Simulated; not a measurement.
Consider the ligand exchange at the Si–N bond: `N[SiH2][GaH2]` + `[CH3][AlH][OH]` → `[CH3][AlH][O][SiH2][GaH2]` + NH₃.

Isolated molecules relaxed with PBE0-D4/def2-TZVP; ΔE leaves out vibrations. CCSD(T)/CBS adds triple-zeta CCSD(T) − MP2 to the extrapolated MP2 energy (def2 sets, frozen cores). This one scheme is used for every species. For Ga outer-core shells are correlated without core-valence functions, which leaves a few kJ/mol of doubt a bond. Scalar relativity is left out up to krypton. Each species was taken in one conformer, which may not be the lowest.

`N[SiH2][GaH2]`:

```xyz
9

N     0.229   -0.942   -1.353
Si   -0.487   -0.593    0.180
Ga    0.477    1.432    1.065
H     0.423   -0.186   -1.990
H    -0.027   -1.777   -1.856
H    -0.232   -1.757    1.076
H    -1.980   -0.436    0.165
H     1.251    2.439    0.129
H     0.345    1.820    2.585
```

`[CH3][AlH][OH]`:

Z-matrix (Å, degrees):
```
C
Al 1 1.941
H 1 1.092 2 111.9
H 1 1.095 2 111.0 3 120.7
H 1 1.095 2 111.2 3 -121.1
O 2 1.701 1 117.6 3 -3.3
H 2 1.589 1 124.2 3 176.8
H 6 0.956 2 122.5 1 -179.8
```

`[CH3][AlH][O][SiH2][GaH2]`:

```xyz
13

C    -0.690    2.704    0.671
Al   -0.225    0.976    1.426
O    -0.403   -0.398    0.465
Si   -0.452   -1.784   -0.387
Ga    1.579   -2.155   -1.646
H    -0.097    2.910   -0.226
H    -0.529    3.524    1.375
H    -1.739    2.727    0.362
H     0.318    0.751    2.896
H    -0.688   -2.940    0.531
H    -1.620   -1.757   -1.320
H     1.764   -3.423   -2.562
H     2.782   -1.134   -1.585
```

NH₃:

```xyz
4

N     0.181   -0.136   -0.168
H     0.040   -0.625    0.708
H     0.507    0.795    0.061
H    -0.729   -0.034   -0.601
```

```
                    species  CCSD(T)/CBS(def2) energy (Eh)
            `N[SiH2][GaH2]`                    -2271.33200
           `[CH3][AlH][OH]`                     -358.31021
`[CH3][AlH][O][SiH2][GaH2]`                    -2573.15727
                        NH₃                      -56.50880
```

Q: Work out ΔE.

A: ΔE = (-2573.15727) + (-56.50880) − (-2271.33200) − (-358.31021) = -0.02386 Eh = -15.0 kcal/mol.

Largest T1 diagnostic among the species: 0.013.

Leaving LDA and LC-ωPBE aside and taking each functional with its dispersion term where it has one, the values, not all of them listed here, spread over 3.6 kcal/mol, from BHLYP-D4 to revPBE-D4. In def2-TZVPP, CCSD(T) changes the Hartree–Fock value by +2.4 kcal/mol (the triples alone add +0.3 kcal/mol) and MP2 changes it by +2.7 kcal/mol.

Wall times of runs on species here (4 to 13 atoms): revPBE-D4/def2-TZVPP single point (4 runs), 0.56 to 2.6 s each on 2 threads, plus one NVIDIA H100 GPU for one of the runs; PBE0-D4/def2-TZVPP single point (4 runs), 0.46 to 3.4 s each on 2 threads, plus one NVIDIA H100 GPU for one of the runs; CCSD(T)/def2-TZVPP single point (4 runs), 1.6 to 72 s each on 2 threads, plus one NVIDIA H100 GPU for one of the runs; PBE0-D4/def2-TZVP vibrational analysis (4 runs), 7.5 s to 1.8 min each on 2 threads, plus one NVIDIA H100 GPU for one of the runs. They ran on AMD EPYC 7R13 or Arm Neoverse V2 (where recorded). Some hosts and some GPUs were shared, and the program was a development build.
